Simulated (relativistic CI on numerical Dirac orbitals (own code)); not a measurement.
# Energy levels of Mc⁶⁰⁺

Calculated at this level of theory: Dirac-Coulomb-Breit CI, separate exchange-only KLI orbitals for each configuration, model QED (radiative potential, 1s self-energy scaled to tabulated hydrogen-like ionisation energies up to Z = 110 and extrapolated), unscaled Slater integrals (own radial code, finite nucleus).

Configurations in the expansion (outside the closed core [Ar] 3d10): 4s²4p⁶4d¹⁰4f⁹, 4s²4p⁶4d⁹4f¹⁰, 4s²4p⁵4d¹⁰4f¹⁰, 4s²4p⁶4d¹⁰4f⁷5s², 4s4p⁶4d¹⁰4f¹⁰, 4p⁶4d¹⁰4f¹¹, 4p⁶4d¹⁰4f¹⁰5s, 4p⁶4d¹⁰4f⁹5s². Levels of other configurations are missing.

The lowest level is 4s²4p⁶4d¹⁰4f⁹ ⁴I°15/2, with 39 % of that term; Hund's rules for 4s²4p⁶4d¹⁰4f⁹ give ⁶H° with J = 15/2, of which the calculation keeps J, while another term leads.

```
No.  Configuration  Term     J  E (cm⁻¹)    %  Lifetime (s)   jj configuration (%)
  1  4s²4p⁶4d¹⁰4f⁹   ⁴I°  15/2         0   39                         4f7/2^3 (98)
  2  4s²4p⁶4d¹⁰4f⁹   ⁴F°   9/2     46565   32                         4f7/2^3 (98)
  3  4s²4p⁶4d¹⁰4f⁹   ⁴G°  11/2     66834   38      2.46e+00           4f7/2^3 (96)
  4  4s²4p⁶4d¹⁰4f⁹   ²P°   3/2     85079   28                         4f7/2^3 (98)
  5  4s²4p⁶4d¹⁰4f⁹   ²D°   5/2    147684   29      4.03e-02           4f7/2^3 (96)
  6  4s²4p⁶4d¹⁰4f⁹   ²F°   7/2    181067   31      9.81e-02           4f7/2^3 (92)
  7  4s²4p⁶4d¹⁰4f⁹   ⁶H°  13/2    348250   48      7.06e-07   4f5/2^5 4f7/2^4 (98)
  8  4s²4p⁶4d¹⁰4f⁹   ⁶H°  15/2    355455   41      8.97e-07   4f5/2^5 4f7/2^4 (97)
  9  4s²4p⁶4d¹⁰4f⁹   ⁶F°  11/2    381696   36      1.57e-06   4f5/2^5 4f7/2^4 (97)
 10  4s²4p⁶4d¹⁰4f⁹   ⁴F°   7/2    387700   33      7.19e-07   4f5/2^5 4f7/2^4 (98)
 11  4s²4p⁶4d¹⁰4f⁹   ⁶F°   9/2    393670   25      7.42e-07   4f5/2^5 4f7/2^4 (97)
 12  4s²4p⁶4d¹⁰4f⁹   ⁴K°  17/2    393843   46      3.87e-06  4f5/2^5 4f7/2^4 (100)
 13  4s²4p⁶4d¹⁰4f⁹   ⁴M°  21/2    398813   50                 4f5/2^5 4f7/2^4 (99)
 14  4s²4p⁶4d¹⁰4f⁹   ⁴L°  19/2    403017   47      5.53e-02   4f5/2^5 4f7/2^4 (99)
 15  4s²4p⁶4d¹⁰4f⁹   ⁴D°   1/2    413042   53      8.10e-07   4f5/2^5 4f7/2^4 (99)
 16  4s²4p⁶4d¹⁰4f⁹   ⁴D°   5/2    421475   44      1.19e-06   4f5/2^5 4f7/2^4 (98)
 17  4s²4p⁶4d¹⁰4f⁹   ⁴H°  13/2    437194   33      3.45e-06   4f5/2^5 4f7/2^4 (99)
 18  4s²4p⁶4d¹⁰4f⁹   ²I°  11/2    443347   26      1.23e-06   4f5/2^5 4f7/2^4 (96)
 19  4s²4p⁶4d¹⁰4f⁹   ²H°   9/2    447713   26      1.13e-06   4f5/2^5 4f7/2^4 (96)
 20  4s²4p⁶4d¹⁰4f⁹   ²K°  15/2    458952   44      9.22e-05   4f5/2^5 4f7/2^4 (99)
 21  4s²4p⁶4d¹⁰4f⁹   ⁴G°   5/2    461221   26      9.62e-07   4f5/2^5 4f7/2^4 (96)
 22  4s²4p⁶4d¹⁰4f⁹   ⁴P°   3/2    463779   30      1.02e-06   4f5/2^5 4f7/2^4 (99)
 23  4s²4p⁶4d¹⁰4f⁹   ²H°   9/2    471990   38      1.41e-05   4f5/2^5 4f7/2^4 (99)
 24  4s²4p⁶4d¹⁰4f⁹   ²F°   7/2    474029   38      8.39e-06   4f5/2^5 4f7/2^4 (95)
 25  4s²4p⁶4d¹⁰4f⁹   ²D°   3/2    483455   38      1.05e-05   4f5/2^5 4f7/2^4 (98)
 26  4s²4p⁶4d¹⁰4f⁹   ²F°   5/2    483808   34      4.88e-06   4f5/2^5 4f7/2^4 (98)
 27  4s²4p⁶4d¹⁰4f⁹   ⁴G°   7/2    496960   25      1.45e-06   4f5/2^5 4f7/2^4 (96)
 28  4s²4p⁶4d¹⁰4f⁹   ²H°  11/2    498220   40      1.07e-05   4f5/2^5 4f7/2^4 (96)
 29  4s²4p⁶4d¹⁰4f⁹   ²I°  13/2    504222   41      3.26e-06   4f5/2^5 4f7/2^4 (98)
 30  4s²4p⁶4d¹⁰4f⁹   ²L°  17/2    540109   45      1.43e-04   4f5/2^5 4f7/2^4 (95)
 31  4s²4p⁶4d¹⁰4f⁹   ²G°   7/2    552681   26      1.87e-06   4f5/2^5 4f7/2^4 (91)
 32  4s²4p⁶4d¹⁰4f⁹   ²H°  11/2    556809   35      1.05e-05   4f5/2^5 4f7/2^4 (95)
 33  4s²4p⁶4d¹⁰4f⁹   ²I°  13/2    559846   31      1.83e-05   4f5/2^5 4f7/2^4 (96)
 34  4s²4p⁶4d¹⁰4f⁹   ⁴G°   9/2    569511   38      1.99e-06   4f5/2^5 4f7/2^4 (96)
 35  4s²4p⁶4d¹⁰4f⁹   ²K°  15/2    579377   40      4.86e-05   4f5/2^5 4f7/2^4 (96)
 36  4s²4p⁶4d¹⁰4f⁹   ²H°   9/2    588683   37      1.44e-05   4f5/2^5 4f7/2^4 (95)
 37  4s²4p⁶4d¹⁰4f⁹   ⁴F°   7/2    594569   29      4.80e-06   4f5/2^5 4f7/2^4 (94)
 38  4s²4p⁶4d¹⁰4f⁹   ⁴D°   5/2    596355   33      2.85e-06   4f5/2^5 4f7/2^4 (94)
 39  4s²4p⁶4d¹⁰4f⁹   ⁴P°   3/2    598870   24      1.18e-06   4f5/2^5 4f7/2^4 (98)
 40  4s²4p⁶4d¹⁰4f⁹   ²F°   5/2    605008   34      1.66e-06   4f5/2^5 4f7/2^4 (91)
 41  4s²4p⁶4d¹⁰4f⁹   ²I°  11/2    622792   30      6.25e-05   4f5/2^5 4f7/2^4 (94)
 42  4s²4p⁶4d¹⁰4f⁹   ²I°  13/2    634108   46      1.36e-05   4f5/2^5 4f7/2^4 (98)
 43  4s²4p⁶4d¹⁰4f⁹   ²P°   3/2    645194   24      7.81e-06   4f5/2^5 4f7/2^4 (91)
 44  4s²4p⁶4d¹⁰4f⁹   ²P°   1/2    663594   57      8.77e-05   4f5/2^5 4f7/2^4 (95)
 45  4s²4p⁶4d¹⁰4f⁹   ²G°   7/2    678013   47      1.42e-05   4f5/2^5 4f7/2^4 (93)
 46  4s²4p⁶4d¹⁰4f⁹   ²H°   9/2    682540   44      1.07e-05   4f5/2^5 4f7/2^4 (95)
 47  4s²4p⁶4d¹⁰4f⁹   ⁶H°  11/2    720180   54      3.71e-07   4f5/2^4 4f7/2^5 (97)
 48  4s²4p⁶4d¹⁰4f⁹   ⁴M°  15/2    739642   26      4.74e-07   4f5/2^4 4f7/2^5 (98)
 49  4s²4p⁶4d¹⁰4f⁹   ⁶F°   9/2    740680   37      4.52e-07   4f5/2^4 4f7/2^5 (96)
 50  4s²4p⁶4d¹⁰4f⁹   ⁶H°  13/2    749045   36      4.88e-07   4f5/2^4 4f7/2^5 (95)
 51  4s²4p⁶4d¹⁰4f⁹   ⁶F°   7/2    752956   33      3.90e-07   4f5/2^4 4f7/2^5 (97)
 52  4s²4p⁶4d¹⁰4f⁹   ⁴F°   5/2    760227   30      4.02e-07   4f5/2^4 4f7/2^5 (97)
 53  4s²4p⁶4d¹⁰4f⁹   ⁴K°  17/2    761741   43      7.98e-07  4f5/2^4 4f7/2^5 (100)
 54  4s²4p⁶4d¹⁰4f⁹   ⁴M°  19/2    763695   70      9.39e-07   4f5/2^4 4f7/2^5 (99)
 55  4s²4p⁶4d¹⁰4f⁹   ⁶F°   3/2    767168   48      4.63e-07   4f5/2^4 4f7/2^5 (96)
 56  4s²4p⁶4d¹⁰4f⁹   ²O°  21/2    787074   43      1.30e-06   4f5/2^4 4f7/2^5 (99)
 57  4s²4p⁶4d¹⁰4f⁹   ⁴K°  15/2    791577   45      7.67e-07   4f5/2^4 4f7/2^5 (99)
 58  4s²4p⁶4d¹⁰4f⁹   ⁴P°   1/2    791747   72      5.68e-07   4f5/2^4 4f7/2^5 (98)
 59  4s²4p⁶4d¹⁰4f⁹   ²F°   5/2    792434   48      3.92e-06   4f5/2^5 4f7/2^4 (82)
 60  4s²4p⁶4d¹⁰4f⁹   ⁴L°  19/2    793716   36      1.17e-06  4f5/2^4 4f7/2^5 (100)
 61  4s²4p⁶4d¹⁰4f⁹   ⁶F°  11/2    798631   25      5.93e-07   4f5/2^4 4f7/2^5 (94)
 62  4s²4p⁶4d¹⁰4f⁹   ⁴D°   7/2    799946   29      8.01e-07   4f5/2^4 4f7/2^5 (96)
 63  4s²4p⁶4d¹⁰4f⁹   ⁶P°   5/2    801757   23      5.27e-07   4f5/2^4 4f7/2^5 (94)
 64  4s²4p⁶4d¹⁰4f⁹   ⁴I°   9/2    801918   29      6.31e-07   4f5/2^4 4f7/2^5 (96)
 65  4s²4p⁶4d¹⁰4f⁹   ⁴H°  13/2    804065   26      8.03e-07   4f5/2^4 4f7/2^5 (98)
 66  4s²4p⁶4d¹⁰4f⁹   ²L°  17/2    815349   43      1.74e-06   4f5/2^4 4f7/2^5 (98)
 67  4s²4p⁶4d¹⁰4f⁹   ⁴G°  11/2    820117   25      6.71e-07   4f5/2^4 4f7/2^5 (97)
 68  4s²4p⁶4d¹⁰4f⁹   ²O°  23/2    825160  100      1.10e-05  4f5/2^4 4f7/2^5 (100)
 69  4s²4p⁶4d¹⁰4f⁹   ⁶P°   3/2    825412   42      5.85e-07   4f5/2^4 4f7/2^5 (99)
 70  4s²4p⁶4d¹⁰4f⁹   ⁴H°   7/2    828082   35      6.70e-07   4f5/2^4 4f7/2^5 (97)
```

Energies count from the lowest computed level; ° marks odd parity; lifetimes are radiative, by E1, M1, E2, M2 decay to levels of this space only; some are left blank where a channel outside the calculation adds to the decay or the decay crosses a small, uncertain gap. Filled j subshells are mostly left out of the jj labels.

The mean weight of the leading LS term, summed over parents, in these 70 levels is 38 %, and that of the leading jj configuration (from the same eigenvectors) 96 %, so jj coupling describes them better and the LS labels are nominal.

At this charge energies of transitions that change n are usually good to better than 1 %, and those within a shell (Δn = 0) to a few per cent.

LS names give the leading component of a level, which can be under half, so a name can repeat, a term be missing and a line seem to break the LS rules.

Timing: the calculation behind this took 1.4 s of wall time on one thread (processor not recorded).
